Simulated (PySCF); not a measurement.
# Correlation energy of Pa⁺ (protactinium, charge +1)

[Rn] 5f2 7s2, one real determinant. Calculation: PySCF 2.14, in cc-pVDZ-X2C; scalar relativity by spin-free X2C-1e. Frozen: [Xe] 4f14 5d10; 12 electrons correlated.

MP2 pair energies summed by pair of shells (mhartree):

| pair | energy | share (%) |
| --- | --- | --- |
| 6p-6p | -102.20 | 37.5 |
| 5f-6p | -57.53 | 21.1 |
| 6p-7s | -40.90 | 15.0 |
| 6s-6p | -26.90 | 9.9 |
| 7s-7s | -17.69 | 6.5 |
| 5f-7s | -10.38 | 3.8 |
| 5f-6s | -7.26 | 2.7 |
| 6s-6s | -4.30 | 1.6 |
| 5f-5f | -3.69 | 1.4 |
| 6s-7s | -1.93 | 0.7 |

Total MP2 correlation energy: -272.78 mhartree.

Same-spin part -80.86 and opposite-spin part -191.92 mhartree; SCS-MP2 scales them by 1/3 and 6/5 to -257.26 mhartree.

The reference is one real determinant that mixes LS terms of this configuration.
